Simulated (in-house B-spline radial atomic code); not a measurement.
Removing one electron from the americium ion Am⁴⁹⁺

Closed shell [Kr] 4d10. Computed with an all-electron radial atomic-structure program (B-spline basis): Koopmans values of Dirac-Hartree-Fock plus a diagonal self-energy, in second order or with its direct term screened (direct RPA, with the hole-particle interaction, or full time-dependent Hartree-Fock), linearised in energy; no-pair Dirac-Coulomb Hamiltonian, finite nucleus. Shifts add to the Koopmans value (the ΔSCF shift is orbital relaxation alone); the final value takes TDHF screening with Breit and QED.

Command:
```bash
python run_mb.py task.json out
```
Settings (nuclear radius in fm, box in bohr, cutoff in hartree):
```
basis_form          2
Z                   95
core_configuration  [Kr] 4d10
rms_radius          5.9048
mass_number         243
speed_of_light      137.036
box_radius          2.569
lmax                7
intervals           56
virtual_cutoff      36100.0
```

Time taken, with all properties: 91 s on 1 thread of Arm Neoverse N1, with other jobs on the host.

Energies in eV:

```tsv
subshell	Koopmans	ΔSCF shift	second order	direct RPA	hole-particle	TDHF	Breit + QED	final
4d5/2	2878.14	-1.658	?	?	?	?	?	?
4d3/2	2943.95	-1.834	0.132	0.256	0.151	0.156	-2.792	2941.31
```

**Question.** What does the self-energy do to 4d5/2?

**Answer.** It shifts the removal energy by 0.116 eV in second order, 0.276 with direct RPA, 0.170 with the hole-particle term and 0.176 with TDHF screening (quasi-particle weight 0.994); Breit and QED add -1.914 eV. The final value is 2876.40 eV, against 2874 ± 4 eV (NIST, tabulated theory).
